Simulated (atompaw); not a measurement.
Pseudopotential generation for Cf (Z = 98): PAW (atompaw), LDA (PW92), scalar-relativistic.

| Property | Result |
| --- | --- |
| Element | californium |
| Generator | atompaw 4.2.0.5 |
| Type | PAW |
| Functional | LDA (PW92) |
| Relativity | scalar-relativistic |
| Frozen core | [Xe] 4f14 5d10 |
| Valence charge | 20 |
| Reference configuration | 5f10 6s2 6p6 6d0 7s1.75 7p0 (charge +0.25) |
| Partial waves | 6s (bound); 7s (bound); 6p (bound); 7p (bound, empty); 6d (bound, empty); 6d channel at 0.4 Ry; 5f (bound); 5f channel at 0.05 Ry |
| Local potential | troulliermartins scheme with l = 4 at -0.5 Ry, radius 2.95 bohr |
| Core correction | smooth core density matched at 2.80 bohr |
| Augmentation charge | besselshape compensation charge, radius 2.60 bohr; PAW radius 3.00 bohr; waves and projectors: bloechl |

* Cutoffs needed: 30 Ry and 35 Ry (the cutoffs (Ry, on a coarse ladder) from which the occupation-weighted sum of valence levels, in a spherical-Bessel basis at the reference potential, stays within 10 and 1 mRy of its value at 400 Ry)
* Ghost test: no extra level below or beside the all-electron valence levels (s, p, d, f tested) (spherical-Bessel basis up to 400 Ry, 20 bohr box)
* Lowest eigenvalue of the overlap operator: 0.02 (d channel)
* Overlap eigenvalues printed by atompaw (projector basis): 0.0229, 0.418, 0.832, 1.49, 2.23, 2.7, 9.84, 30.6
* Share of each valence orbital outside the PAW sphere: 6s 0 %, 7s 70 %, 6p 3 %, 7p 94 %, 6d 53 %, 5f 2 %

Cost: the atompaw run behind this took 17 s of wall time on one thread (processor not recorded).
